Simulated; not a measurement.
A set of 12 reactions (ligand exchange), with CCSD(T)/CBS values in kJ/mol:

| reaction | ΔE |
| --- | --- |
| `[OH][GeH]([OH])[SiH3]` + CH₃OH → `C[O][GeH]([OH])[OH]` + SiH₄ | -46.1 |
| `B[SiH2]O` + `O[SiH](F)F` → `O[SiH2]O[SiH](F)F` + BH₃ | -152.5 |
| `B[CH](C)[GeH3]` + `OC[AsH2]` → `B[AsH]CO` + `C[CH2][GeH3]` | -5.2 |
| `C[SiH2][SnH3]` + NH₃ → `[NH2][SnH3]` + `C[SiH3]` | 38.8 |
| `[SiH3][SiH2][NH][GeH3]` + `OBCl` → `[SiH3][SiH2]OBCl` + `[NH2][GeH3]` | -23.2 |
| `[AlH2][O][GaH2]` + `O[SiH](S)Cl` → `S[SiH](Cl)[O][GaH2]` + `[OH][AlH2]` | -12.3 |
| `FC([SiH3])[SiH2]S` + `N=C(N)[SeH]` → `N=C(N)[Se][SiH3]` + `FC[SiH2]S` | -75.3 |
| `CC[Si]S` + NH₃ → `N[Si]S` + `CC` | -119.5 |
| `[AlH2][CH]1O[SiH2][SiH2]1` + `C1N[SiH2]1` → `[AlH2][N]1C[SiH2]1` + `C1O[SiH2][SiH2]1` | -119.6 |
| `[SiH3]B[SiH2]Cl` + `N[SiH3]` → `[SiH3]BN[SiH3]` + `[SiH3]Cl` | -150.5 |
| `F[SiH2]N[SiH2][SiH3]` + `O[SiH2]S` → `O[SiH2]S[SiH2]F` + `N[SiH2][SiH3]` | 12.3 |
| `BC1C=CN1` + `O[Si](O)(O)O` → `BO[Si](O)(O)O` + `C1=CNC1` | -99.1 |

Gas-phase electronic energies from the program, PBE0-D4/def2-TZVP geometries. CBS: MP2 limit from def2 TZ/QZ plus the TZ coupled-cluster correction, frozen cores. Small cases extrapolate CCSD(T) itself. Functionals use def2-TZVPP. B3LYP here is the variant with VWN-RPA as its local correlation; programs differ in this. def2 core potentials past Kr. For As, Ga, Ge, Se, Sn outer-core shells are correlated without core-valence functions, which leaves a few kJ/mol of doubt a bond. Scalar relativity is left out up to krypton. One conformer a species, not always the lowest.

(1) Give the mean, mean absolute and largest difference (level minus CCSD(T)/CBS, kJ/mol) for: PBE-D4, PBE0-D4, ωB97X-V, PBE0, B3LYP, HF/def2-TZVPP, SCS-MP2/def2-TZVPP, CCSD/def2-TZVPP, CCSD(T)/def2-TZVPP, HF/def2-QZVPP, MP2/def2-QZVPP, SCS-MP2/def2-QZVPP, MP2/CBS(def2), CCSD/CBS(def2). (Estimate.)

The largest T1 diagnostic in the set is 0.015, for `[AlH2][O][GaH2]` (customary mark 0.02).

CCSD(T)/CBS is a level of theory with its own doubt, and the functionals carry their triple-zeta basis error, so these figures describe this set and don't rank the functionals.

Answers

(1) The calculation gave: 
```csv
level,mean,mean absolute,largest
PBE-D4,8.7,10.2,27.2
PBE0-D4,5.6,6.8,16.6
ωB97X-V,-0.2,2.1,4.6
PBE0,5.5,6.9,19.7
B3LYP,-0.6,4.3,-9.4
HF/def2-TZVPP,-12.2,14.9,-46.2
SCS-MP2/def2-TZVPP,-4.5,5.5,-13.6
CCSD/def2-TZVPP,-1.9,3.7,-9.6
CCSD(T)/def2-TZVPP,-0.5,2.2,-6.3
HF/def2-QZVPP,-12.8,15.5,-47.7
MP2/def2-QZVPP,-2.1,4.4,12.0
SCS-MP2/def2-QZVPP,-4.4,4.9,-11.1
MP2/CBS(def2),-1.7,4.1,13.0
CCSD/CBS(def2),-1.4,2.2,-8.5
```

Wall-clock times of runs on species here (4 to 13 atoms): PBE-D4/def2-TZVPP single point (47 runs), 0.6 to 11 s each on 2 to 4 threads; PBE0-D4/def2-TZVPP single point (47 runs), 0.45 to 14 s each on 2 to 4 threads; MP2/def2-QZVPP single point (32 runs), 8 to 68 s each on 2 to 4 threads; PBE0-D4/def2-TZVP relaxation (47 runs), 2 s to 3.5 min each on 2 to 4 threads; CCSD(T)/def2-TZVPP single point (47 runs), 0.85 s to 7 min each on 2 to 4 threads, plus one NVIDIA H100 GPU for 3 of the runs; PBE0-D4/def2-TZVP vibrational analysis (38 runs), 3.5 s to 6.8 min each on 2 to 4 threads. They ran on various AMD EPYC, Arm Neoverse and Intel Xeon processors (where recorded). Some hosts and some GPUs were shared, and the program was a development build.
